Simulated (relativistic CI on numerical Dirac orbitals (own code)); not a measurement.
# Slater and spin-orbit integrals, Cn LXI

These numbers are calculated, not measured: Dirac-Coulomb-Breit CI, orbitals from a KLI potential per configuration, model QED (radiative potential, 1s self-energy scaled to tabulated hydrogen-like ionisation energies up to Z = 110 and extrapolated), unscaled Slater integrals (own radial code, finite nucleus).

Slater integrals F^k, G^k are unscaled and averaged over j, outside the closed core [Ar] 3d10 4p6 4d10; ζ comes from projecting the Hamiltonian with its Breit term on Σ l·s of the shell.

- 4s2.4f6: F^2(4f,4f) = 467990, F^4(4f,4f) = 307490, F^6(4f,4f) = 225680, ζ(4f) = 98638 cm⁻¹; <r>(4f) = 0.2282, <r^2>(4f) = 0.05902 (bohr units).
- 4s2.4f5.5s: F^2(4f,4f) = 470260, F^4(4f,4f) = 309060, F^6(4f,4f) = 226870, ζ(4f) = 99770, G^3(4f,5s) = 65832 cm⁻¹; <r>(4f) = 0.2273, <r^2>(4f) = 0.05852, <r>(5s) = 0.3933, <r^2>(5s) = 0.1733 (bohr units).
- 4s2.4f4.5s2: F^2(4f,4f) = 472640, F^4(4f,4f) = 310710, F^6(4f,4f) = 228120, ζ(4f) = 100910 cm⁻¹; <r>(4f) = 0.2263, <r^2>(4f) = 0.058 (bohr units).

Averages of the first 7 configurations, taken without configuration mixing, which lowers the lowest level and can move excited configurations by several eV; other configurations of the list can lie among them:

```
Configuration  Parity  States  Average energy above the lowest level (eV)
      4s2.4f6    even    3003                                       164.2
   4s2.4f5.5s     odd    4004                                       803.7
  4s2.4f4.5s2    even    1001                                      1462.6
       4s.4f7     odd    6864                                      2210.3
   4s2.4f5.6s     odd    4004                                      1961.7
          4f8    even    3003                                      4261.5
      4f6.5s2    even    3003                                      5564.6
```

Time and hardware: the calculation behind this took 1.1 s on one thread (processor not recorded).
